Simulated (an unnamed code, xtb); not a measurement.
One start relaxed at several levels (xtb for GFN2-xTB, else the unnamed code in def2-TZVP; the unnamed code runs restricted): F3H5Si3 (intended: SMILES F[SiH2][Si](F)(F)[SiH3]), positions of F4 and Si6 exchanged.

```xyz
11

F      1.4219    -2.2103     0.0996
Si     0.4685    -1.3444     1.1879
Si    -0.9293    -0.0212     0.0575
F      0.2578     1.3906    -1.1996
F     -1.9194    -0.9612    -0.9320
Si    -1.8802     0.8521     1.1419
H      1.3309    -0.5190     2.0464
H     -0.3054    -2.2797     2.0174
H      1.0888     0.6229    -2.1387
H     -0.6556     2.2659    -1.9488
H      1.1219     2.2043    -0.3317
```
Charge 0, spin multiplicity 1.

Bonds are judged by distance (1.2 times the sum of covalent radii, 1.32 for bridging hydrogen, 1.5 where pieces are held stiffly; atoms across a flat four-ring of two O, N, S or halogen bridges, and doubly bridged s-block atoms, are not joined).

| level | first stationary point | lowering from it (kcal/mol) | final structure | point group | F–Si bonds (Å) | Si–Si bonds (Å) | F–H bonds (Å) | lowest mode (cm⁻¹) | rough cost (core-s, shared machine) |
|---|---|---|---|---|---|---|---|---|---|
| GFN2-xTB | minimum | 0.0 | complex of F3H3Si2 + H2Si (closest contact Si···Si 3.1 Å), F[SiH2][SiH](F)F.[SiH2] | C1 | 1.617 to 1.622 | 2.276 | - | 38 | - |
| PBE | very flat minimum (lowest mode 12 cm⁻¹; its symmetry is not resolved) | 0.0 | complex of F2H4Si3 + FH (closest contact H···H 1.7 Å), F.F[SiH2][Si@@H](F)[SiH] | C1 | 1.621 to 1.632 | 2.360 to 2.376 | 0.941 | 12 | 900 |
| PBE0 | very flat minimum (lowest mode 13 cm⁻¹; its symmetry is not resolved) | 0.0 | [?] | C1 | [?] | [?] | [?] | 13 | 2000 |

Estimate the withheld PBE0 entries.


- PBE0, final structure: complex of F2H2Si3 + FH + H2 (closest contact F···H 1.8 Å)
- PBE0, F–Si bonds (Å): 1.590 to 1.623
- PBE0, Si–Si bonds (Å): 2.154 to 2.345
- PBE0, F–H bonds (Å): 0.928

GFN2-xTB: Another start of this set ends 30.8 kcal/mol lower at this level (the intended structure, SMILES F[SiH2][Si](F)(F)[SiH3]; C1).
PBE: Another start of this set ends 81.6 kcal/mol lower at this level (the intended structure, SMILES F[SiH2][Si](F)(F)[SiH3]; C1).
PBE, PBE0: Distances between the pieces and their soft modes are only loosely converged.
PBE0: Another start of this set ends 105.1 kcal/mol lower at this level (the intended structure, SMILES F[SiH2][Si](F)(F)[SiH3]; C1).
